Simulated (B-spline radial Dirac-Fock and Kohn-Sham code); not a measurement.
## Auger decay of the 2p3/2 hole in Th⁴⁺

System: the Th⁴⁺ ion, 1s2 2s2 2p6 3s2 3p6 3d10 4s2 4p6 4d10 4f14 5s2 5p6 5d10 6s2 6p6, inside a Watson sphere of charge -4 and radius 2.4 Å (a model of the Madelung potential; inside it an electron's potential energy is raised by 24.0 eV).

Input file task.json (cfg lists n, l and occupation; rrms is the nuclear radius in fm):

```json
{"items": [{
  "Z": 90,
  "q": 4,
  "cfg": [[1, 0, 2], [2, 0, 2], [2, 1, 6], [3, 0, 2], [3, 1, 6], [3, 2, 10], [4, 0, 2], [4, 1, 6], [4, 2, 10], [4, 3, 14], [5, 0, 2], [5, 1, 6], [5, 2, 10], [6, 0, 2], [6, 1, 6]],
  "A": 232,
  "rrms": 5.7848,
  "watson": [-4, 2.4],
  "do": ["binding", "quiet", "decay"],
  "holes": ["K", "L1", "L2", "L3", "M1", "M2", "M3", "M4", "M5", "N1", "N2", "N3", "N4", "N5", "N6", "N7"]
}]}
```

Launch: `python xray_run.py task.json out`

Calculated with a radial finite-basis atomic code, using one-electron (LDA, Dirac) transition rates at Dirac-Fock energies. Kinetic energies are configuration averages from the vacuum level; the two-hole energies are estimated from single-hole states.

| transition | kinetic energy (eV) | width (meV) | share (%) |
| --- | --- | --- | --- |
| L3-M1M3 | 6958.5 | 136 | 3.0 |
| L3-M2M3 | 7299.7 | 233 | 5.2 |
| L3-M2M5 | 8009.8 | 93.4 | 2.1 |
| L3-M3M3 | 8087.2 | 265 | 5.9 |
| L3-M3M4 | 8641.4 | 301 | 6.7 |
| L3-M3M5 | 8806.6 | 389 | 8.7 |
| L3-M4M5 | 9350.2 | 824 | 18.4 |
| L3-M5M5 | 9512.5 | 517 | 11.5 |
| L3-M3N2 | 10996.8 | 55.5 | 1.2 |
| L3-M3N3 | 11206.1 | 109 | 2.4 |
| L3-M3N4 | 11458.9 | 67.0 | 1.5 |
| L3-M3N5 | 11497.9 | 84.9 | 1.9 |
| L3-M5N3 | 11923.8 | 68.5 | 1.5 |
| L3-M4N5 | 12057.2 | 129 | 2.9 |
| L3-M5N4 | 12177.2 | 158 | 3.5 |
| L3-M5N5 | 12217.2 | 187 | 4.2 |

The listed channels hold 81 % of the non-radiative rate. Summed by principal shells, of 4.48 eV in all: LMM 64.0 %, LMN 27.0 %, LMO 4.8 %, LNN 2.6 %, LNO 1.0 %, LMP 0.4 %.
